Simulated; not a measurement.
Energy difference R1 → P1 + P2, each structure at its B3LYP-D3(BJ)/def2-TZVP stationary point, reached from a drawn start (curvature not checked).
R1, Cl2Cr (SMILES [Cl][Cr][Cl]) (charge 0, multiplicity 5, Z-matrix in Å and degrees):
```
Cr
Cl 1 2.1825
Cl 1 2.1825 2 143.00
```
P1, ClCr (SMILES [Cl][Cr]) (charge 0, multiplicity 6, Z-matrix in Å and degrees):
```
Cr
Cl 1 2.2131
```
P2: Cl atom, charge 0, multiplicity 2.

```csv
level,reaction energy (kcal/mol),cost
HF/def2-SVP,66.28,-
HF/def2-TZVPP,68.91,-
HF/def2-QZVPP,69.31,-
SVWN5/def2-TZVPP,102.29,×0.6
PBE/def2-TZVPP,90.05,×1
BLYP/def2-TZVPP,87.99,×1
revPBE/def2-TZVPP,85.41,×1
r2SCAN/def2-TZVPP,88.11,×2
B97M-V/def2-TZVPP,88.14,×3
B3LYP/def2-TZVPP,85.54,×0.6
PBE0/def2-TZVPP,85.32,×0.5
BHLYP/def2-TZVPP,84.87,×0.7
CAM-B3LYP/def2-TZVPP,86.23,×0.7
wB97X-V/def2-TZVPP,89.33,×1
wB97M-V/def2-TZVPP,87.76,×1
B2PLYP/def2-TZVPP,86.81,×0.8
MP2/def2-SVP,77.10,-
MP2/def2-TZVPP,98.15,-
MP2/def2-QZVPP,101.23,-
"MP2/CBS(def2-TZVPP, def2-QZVPP)",103.19,-
SCS-MP2/def2-SVP,85.30,-
SCS-MP2/def2-TZVPP,99.29,-
SCS-MP2/def2-QZVPP,102.81,-
CCSD/def2-SVP,76.12,-
CCSD/def2-TZVPP,86.03,-
CCSD/def2-QZVPP,88.95,-
CCSD(T)/def2-SVP,78.17,×0.3
CCSD(T)/def2-TZVPP,89.21,×2
CCSD(T)/def2-QZVPP,92.35,×8*
"CCSD(T)/CBS(def2-TZVPP, def2-QZVPP)",94.35,×9*
```

P less R. No zero-point or thermal terms; open shells are unrestricted; no spin–orbit coupling. The spin states of the d-block species are the ones drawn and need not be the lowest.

Correlated levels freeze the cores. CBS(a, b) extrapolates the correlation energy as X⁻³ and adds the Hartree–Fock energy of set b.

Doubts at one or more of the structures used: T1 above 0.05 (CCSD/def2-TZVPP, CCSD/def2-QZVPP, CCSD(T)/def2-TZVPP, CCSD(T)/def2-QZVPP, CCSD(T)/CBS(def2-TZVPP, def2-QZVPP)).

Run with an electronic-structure code. No computed number here is a measurement.

Costs are rough ratios of core time to PBE/def2-TZVPP (about 50 s over the structures, on one shared machine); a dash marks a level with no comparable run of its own. A star marks coupled-cluster runs past 200 virtual orbitals, where the program's memory plan changes under this machine's limit, so their costs aren't comparable with smaller runs.
